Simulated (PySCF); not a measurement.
The aim was a calculation of H7Ge3 (SMILES [GeH2][GeH2][GeH3]), doublet, geometry from GFN2-xTB with HF/STO-3G (PySCF).

Here is a job for PySCF.
```python
from pyscf import gto, scf

mol = gto.Mole()
mol.atom = '''
    Ge    2.139039    0.207335   -0.263198
    Ge   -0.036113   -0.839828    0.165020
    Ge   -1.982754    0.579661    0.096069
    H     1.842622    1.024209   -1.570021
    H     2.070660    1.466181    0.671481
    H    -0.304535   -2.018041   -0.772258
    H    -0.067456   -1.580363    1.502613
    H    -3.271043   -0.155363    0.361179
    H    -2.174907    1.260594   -1.229952
    H    -1.940847    1.693401    1.104449
'''
mol.basis = 'sto-3g'
mol.charge = 0
mol.spin = 1
mol.verbose = 4
mol.build()

mf = scf.RHF(mol)
mf.kernel()
```

Output, abridged:

```
PySCF version 2.14.0

[INPUT] verbose = 4
[INPUT] num. atoms = 10
[INPUT] num. electrons = 103
[INPUT] charge = 0
[INPUT] spin (= nelec alpha-beta = 2S) = 1
[INPUT] symmetry False subgroup None
[INPUT] Mole.unit = angstrom
[INPUT] Symbol           X                Y                Z      unit          X                Y                Z       unit  Magmom
[INPUT]  1 Ge     2.139039000000   0.207335000000  -0.263198000000 AA    4.042197879764   0.391806366037  -0.497372136533 Bohr   0.0
[INPUT]  2 Ge    -0.036113000000  -0.839828000000   0.165020000000 AA   -0.068243679536  -1.587044911741   0.311842605076 Bohr   0.0
[INPUT]  3 Ge    -1.982754000000   0.579661000000   0.096069000000 AA   -3.746862032386   1.095400535092   0.181544099061 Bohr   0.0
[INPUT]  4 H      1.842622000000   1.024209000000  -1.570021000000 AA    3.482050931098   1.935474504315  -2.966909699816 Bohr   0.0
[INPUT]  5 H      2.070660000000   1.466181000000   0.671481000000 AA    3.912980297092   2.770680539041   1.268915187849 Bohr   0.0
[INPUT]  6 H     -0.304535000000  -2.018041000000  -0.772258000000 AA   -0.575487745344  -3.813544798143  -1.459356117504 Bohr   0.0
[INPUT]  7 H     -0.067456000000  -1.580363000000   1.502613000000 AA   -0.127473365459  -2.986453247396   2.839527041211 Bohr   0.0
[INPUT]  8 H     -3.271043000000  -0.155363000000   0.361179000000 AA   -6.181375411676  -0.293593519891   0.682529391944 Bohr   0.0
[INPUT]  9 H     -2.174907000000   1.260594000000  -1.229952000000 AA   -4.109978576399   2.382177414270  -2.324272426361 Bohr   0.0
[INPUT] 10 H     -1.940847000000   1.693401000000   1.104449000000 AA   -3.667669279684   3.200064109065   2.087106128550 Bohr   0.0

nuclear repulsion = 722.255931534173
number of shells = 31
number of NR pGTOs = 183
number of NR cGTOs = 61
basis = sto-3g
ecp = {}

******** <class 'pyscf.scf.rohf.ROHF'> ********
method = ROHF
initial guess = minao
damping factor = 0
level_shift factor = 0
DIIS = <class 'pyscf.scf.diis.CDIIS'>
diis_start_cycle = 1
diis_space = 8
diis_damp = 0
SCF conv_tol = 1e-09
SCF conv_tol_grad = None
SCF max_cycles = 50
direct_scf = True
direct_scf_tol = 1e-13
num. doubly occ = 51  num. singly occ = 1
Set gradient conv threshold to 3.16228e-05
init E= -6150.73463860625
  HOMO = -0.584066318958252  LUMO = -0.293534957791177  gap/eV = 7.90576
cycle= 1 E= -6159.17577943232  delta_E= -8.44  |g|= 0.651  |ddm|= 2.42
  HOMO = -0.013372863620339  LUMO = 0.431151335995323  gap/eV = 12.09612
cycle= 2 E= -6159.35123124452  delta_E= -0.175  |g|= 0.0631  |ddm|= 0.94
  HOMO = -0.0639420788600426  LUMO = 0.350856642993192  gap/eV = 11.28725
cycle= 3 E= -6159.35415369974  delta_E= -0.00292  |g|= 0.0173  |ddm|= 0.121
  HOMO = -0.0713279376864512  LUMO = 0.353802655771843  gap/eV = 11.56839
cycle= 4 E= -6159.35438184524  delta_E= -0.000228  |g|= 0.0041  |ddm|= 0.0371
  HOMO = -0.0698807551806147  LUMO = 0.353537550102506  gap/eV = 11.52180
cycle= 5 E= -6159.35439640786  delta_E= -1.46e-05  |g|= 0.000715  |ddm|= 0.00993
  HOMO = -0.0702685808309587  LUMO = 0.353492043574948  gap/eV = 11.53111
cycle= 6 E= -6159.35439687878  delta_E= -4.71e-07  |g|= 0.000154  |ddm|= 0.00174
  HOMO = -0.070227425213641  LUMO = 0.353502347361884  gap/eV = 11.53027
cycle= 7 E= -6159.35439690945  delta_E= -3.07e-08  |g|= 3.37e-05  |ddm|= 0.000407
  HOMO = -0.0702218794448477  LUMO = 0.353503400036646  gap/eV = 11.53015
cycle= 8 E= -6159.35439691131  delta_E= -1.86e-09  |g|= 8.2e-06  |ddm|= 9.83e-05
  HOMO = -0.0702237641281792  LUMO = 0.353503306000014  gap/eV = 11.53020
cycle= 9 E= -6159.35439691146  delta_E= -1.57e-10  |g|= 2.38e-06  |ddm|= 2.62e-05
  HOMO = -0.0702236753644118  LUMO = 0.353503341670342  gap/eV = 11.53020
Extra cycle  E= -6159.35439691149  delta_E= -2.73e-11  |g|= 1.09e-06  |ddm|= 6.64e-06
converged SCF energy = -6159.35439691149
```

**Question.** Find the mistake and give the fix.

**Answer.** A restricted method was typed for an open shell. The run ends without an error, but with the result of another method (restricted open-shell): -6159.35440 Eh against -6159.35488 Eh for the correct input (0.303 kcal/mol). Mend: use the unrestricted one.
```diff
-mf = scf.RHF(mol)
+mf = scf.UHF(mol)
 mf.kernel()
```
